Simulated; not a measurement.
Cost and result up the ladder for Cu(AsMe3)H (C3H10AsCu) (15 atoms). The state is a singlet with charge 0. Geometry: PBE-D4/def2-SVP.

```xyz
15

Cu    0.5792    1.1412   -2.3978
As    0.0888    0.1760   -0.3612
C    -1.4802    0.8518    0.6098
C    -0.2882   -1.7525   -0.3505
C     1.4534    0.2815    1.0487
H    -1.6149    0.3084    1.5656
H    -2.3799    0.7229   -0.0220
H    -1.3443    1.9317    0.8113
H    -1.1539   -1.9559   -1.0096
H     0.5909   -2.2952   -0.7481
H    -0.5105   -2.1043    0.6761
H     2.3816   -0.2042    0.6909
H     1.6733    1.3452    1.2619
H     1.1032   -0.2191    1.9727
H     0.9015    1.7726   -3.7476
```

The program on 4 threads of Intel Xeon on a shared host. Times are rough, and most runs start from the orbitals of an earlier one. PBE0-D4/def2-TZVPD serves as the yardstick here, not as an exact answer. Differences are given only for rows in sets of like size (and for xTB, whose basis is part of the method), since another set adds its own error. Binding counts from free atoms at the same level (Cu doublet, As quartet, C triplet, H doublet; other spins of the atoms weren't run), without zero-point energy or a counterpoise term.

LC-ωPBE has ω = 0.4 bohr⁻¹. Correlated methods freeze 21 core orbitals; core or outer-core shells of As are correlated, in sets that lack core-valence functions. The rows differ in basis, and correlated rows in double-zeta sets carry the largest basis error.

Correlated methods converge slowly with the basis, most of all in double-zeta sets.

```json
{"level": "PBE-D4/def2-SVP", "functions": "155", "wall time": "1.6 s"}
{"level": "PBE0-D4/def2-SVP", "functions": "155", "wall time": "2.6 s"}
{"level": "PBE-D4/def2-TZVP", "functions": "246", "wall time": "3 s"}
{"level": "LC-ωPBE/def2-TZVP", "functions": "246", "wall time": "3.4 s"}
{"level": "PBE-D4/def2-TZVPD", "functions": "303", "wall time": "3.7 s"}
{"level": "MP2/def2-TZVP", "functions": "246", "wall time": "4.5 s"}
{"level": "r2SCAN-D4/def2-TZVP", "functions": "246", "wall time": "5 s"}
{"level": "PBE0-D4/def2-TZVPD", "functions": "303", "wall time": "6 s"}
{"level": "r2SCANh-D4/def2-TZVP", "functions": "246", "wall time": "7 s"}
{"level": "PBE0-D4/def2-TZVP", "functions": "246", "wall time": "7.5 s"}
{"level": "CCSD(T)/def2-SVP", "functions": "155", "wall time": "26 s"}
```

Task: Estimate what each level gives for the binding energy per atom (eV).

Result: 
```tsv
level	binding energy per atom (eV)	difference from PBE0-D4/def2-TZVPD (eV)
PBE-D4/def2-SVP	3.58	–
PBE0-D4/def2-SVP	3.52	–
PBE-D4/def2-TZVP	3.55	0.06
LC-ωPBE/def2-TZVP	3.46	-0.03
PBE-D4/def2-TZVPD	3.55	0.06
MP2/def2-TZVP	3.38	-0.11
r2SCAN-D4/def2-TZVP	3.51	0.02
PBE0-D4/def2-TZVPD	3.49	0.00
r2SCANh-D4/def2-TZVP	3.49	0.00
PBE0-D4/def2-TZVP	3.49	0.00
CCSD(T)/def2-SVP	3.31	–
```
